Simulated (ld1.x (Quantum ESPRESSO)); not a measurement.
Ac (Z = 89): RRKJ pseudisation with PBEsol, fully relativistic reference atom.

```
Element                 : Ac
Generator               : ld1.x (Quantum ESPRESSO) 7.5
Type                    : norm-conserving RRKJ (Kleinman–Bylander form)
Functional              : PBEsol
Relativity              : fully relativistic
Frozen core             : [Xe] 4f14
Valence charge          : 21
Reference configuration : 5d10 5f0 6s2 6p6 6d1 7s1 7p0 (charge +1)
Partial waves           : 6p (bound): rc 2.75 bohr; 5d (bound): rc 1.05 bohr; 5f (bound, empty): rc 1.80 bohr; 6s (bound): rc 2.00 bohr
Local potential         : the s channel
Core correction         : none
rho0                    : 0.001
```

Open shells are filled in proportion to 2j + 1 (rel_dist='average').

Occupied shells without a wave of their own: 6d, 7s. They enter only through the test configuration that unscreens the potential.

What the tests gave:

- Configuration tests: no test is counted, since the test run did not reproduce the reference configuration

A Bessel basis up to 400 Ry misses an occupied level by 0.90 Ry, so cutoffs and ghosts were not judged. The potential misses its own reference levels by up to 0.6 eV.

Generation and tests took about 8 s on one core of a shared server CPU.
